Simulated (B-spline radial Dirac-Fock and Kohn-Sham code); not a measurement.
**The N7-O45O45 Auger spectrum of Ac⁺**

System: actinium as Ac⁺ in the configuration [Rn] 7s2.

Model: Dirac-Fock (average of configuration) total-energy differences with a finite nucleus, the Breit interaction including its frequency dependence, and self-energy and vacuum-polarisation corrections. Program: a radial B-spline solver. The two-hole levels come from diagonalising the Coulomb interaction among the jj configurations; intensities are independent-particle Coulomb rates. Kinetic energies are from the vacuum level. Correlation and solid-state effects are left out.

```csv
kinetic energy (eV),J,leading jj holes (weight),leading LS term (weight)
102.2,0,O4O4 (0.94),¹S0 (0.65)
107.3,2,O4O4 (0.97),³F2 (0.50)
111.6,4,O4O5 (0.97),¹G4 (0.91)
112.0,1,O4O5 (1.00),³P1 (1.00)
112.9,2,O4O5 (0.96),³P2 (0.51)
114.7,3,O4O5 (1.00),³F3 (1.00)
115.4,0,O5O5 (0.94),³P0 (0.65)
118.8,2,O5O5 (0.99),¹D2 (0.49)
120.6,4,O5O5 (0.97),³F4 (0.91)
```

The intensity is shared as follows: 111.6 eV 34.1 %, 118.8 eV 16.1 %, 120.6 eV 14.6 %, 115.4 eV 8.6 %, 112.9 eV 7.0 %, 102.2 eV 6.8 %, 114.7 eV 5.6 %, 112.0 eV 4.9 %, 107.3 eV 2.3 %.

The strongest line, by its leading LS label ¹G4, lies at 111.6 eV. The mean weight of the leading component is 0.97 in jj and 0.74 in LS coupling, so jj labels describe these levels better.

Values without a named source are computed, but for edge energies of neutral atoms, which are taken from tables.
